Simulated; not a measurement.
All-electron atom: Ac88+ in 1s1. Calculated with a radial shooting solver on a logarithmic mesh with Libxc functionals: non-relativistic Kohn-Sham, LB94 model potential, spin-polarised, spherical densities, point nucleus; open shells are filled with parallel spins first (spin-orbit coupling, left out, can overturn this in heavy ions); relativity is left out, which matters for an element this heavy.

Unscreened Slater integrals over Kohn-Sham orbitals (hartree). They are taken over the spin-up orbitals. Empty in this configuration: 2s.

integral,value
"F0(1s,1s)",55.600
"F0(1s,2s)",18.659
"G0(1s,2s)",1.9504
"F0(2s,2s)",13.369

Timing: the calculation behind this took 0.03 s on one thread (processor not recorded).
